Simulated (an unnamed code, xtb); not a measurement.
# Isomers of C2H2OSn in order of energy

11 gas-phase structures of C2H2OSn, found in a search over its isomers (lower ones may exist). Each was relaxed with GFN2-xTB; where two conformers were screened, the lower at r2SCAN-D4/def2-SVP//GFN2-xTB is listed:

A. `C#C[O][SnH]`, a singlet
B. `C1=[CH][Sn][O]1`, a singlet
C. `C=[C]1[O][Sn]1`, a singlet
D. `OC=[C]=[Sn]`, a singlet
E. a singlet given by its coordinates
F. a singlet given by its coordinates
G. `C#[C][Sn][OH]`, a singlet
H. `OC#[C][SnH]`, a singlet
I. `[Sn]=[C]1CO1`, a singlet
J. `O=C=[CH][SnH]`, a singlet
K. `O=[C]1[CH2][Sn]1`, a singlet

E (Å):

```tsv
atom	x (Å)	y (Å)	z (Å)
C	-0.8632	1.4668	0.6952
C	-0.9662	0.3497	1.6002
O	-1.3244	2.5727	0.8821
Sn	-0.2239	-1.5527	1.3732
H	-0.3035	1.2547	-0.2486
H	-1.5244	0.6240	2.5020
```

Close contacts (Å): C1–C2 1.44, C1–O3 1.21, C2–Sn4 2.05, C1–H5 1.12, C2–H6 1.10.

F (Å):

```yaml
atoms:
  - { symbol: C, position_ang: [-0.6432, -1.9481, 0.3828] }
  - { symbol: C, position_ang: [-1.6429, -2.3446, 1.2103] }
  - { symbol: O, position_ang: [-2.8206, -2.9308, 0.9880] }
  - { symbol: Sn, position_ang: [-0.0775, -1.4798, 2.3711] }
  - { symbol: H, position_ang: [-0.5847, -2.0271, -0.6935] }
  - { symbol: H, position_ang: [-2.9506, -3.0879, 0.0393] }
```

Close contacts (Å): C1–C2 1.36, C1–Sn4 2.12, C2–O3 1.33, C2–Sn4 2.13, C1–H5 1.08, O3–H6 0.97.

Make a reasoned guess at their ranking by r2SCAN-D4/def2-SVP//GFN2-xTB single-point energy.

Calculated order at r2SCAN-D4/def2-SVP//GFN2-xTB: J (0.0), B (3.7), C (13.4), G (16.2), E (17.2), F (20.7), K (23.3), D (27.8), A (34.4), H (44.4), I (50.6) kcal/mol. Less than 1 kcal/mol parts G and E, so the order within that pair means little. CCSD(T)/def2-TZVP after further relaxation puts B lowest instead.

Energies above the lowest of each column, in kcal/mol; the last columns are at r2SCAN-D4/def2-SVP geometries and were run for some of them only (a dash: not run or not comparable):

```csv
structure,GFN2-xTB,HF/STO-3G,r2SCAN-D4/def2-SVP//GFN2-xTB,r2SCAN-D4/def2-SVP,CCSD(T)/def2-TZVP
J,0.0,10.5,0.0,0.0,1.5
B,8.3,0.0,3.7,2.8,0.0
C,14.5,7.8,13.4,13.8,–
G,9.6,14.2,16.2,14.9,–
E,27.8,32.9,17.2,17.8,–
F,31.8,11.6,20.7,–,–
K,31.4,28.4,23.3,–,–
D,36.9,48.7,27.8,–,–
A,7.5,31.5,34.4,–,–
H,24.9,30.3,44.4,–,–
I,38.0,41.7,50.6,–,–
```

CCSD(T)/def2-TZVP puts B lowest of those it was run on; GFN2-xTB picks J, r2SCAN-D4/def2-SVP//GFN2-xTB picks J, r2SCAN-D4/def2-SVP picks J. CCSD(T)/def2-TZVP orders those it was run on as B (0.0), J (1.5) kcal/mol. Some further structures that were screened fall inside this span and aren't listed. Flexible structures stand in one conformer each, not always the lowest. Frequencies (r2SCAN-D4/def2-SVP) were run for B, J alone. Atoms past krypton carry core potentials in the def2 sets, without spin–orbit terms.

Over these structures GFN2-xTB departs from r2SCAN-D4/def2-SVP//GFN2-xTB by 10.6 kcal/mol on average once a common shift is removed. The r2SCAN-D4/def2-SVP//GFN2-xTB energy: about 1.2 s on a shared host (unnamed code).

Hardware used for the timed runs behind this: 2 threads of Intel Xeon at 2.7 GHz. The machines were shared, and the unnamed code was a development build.
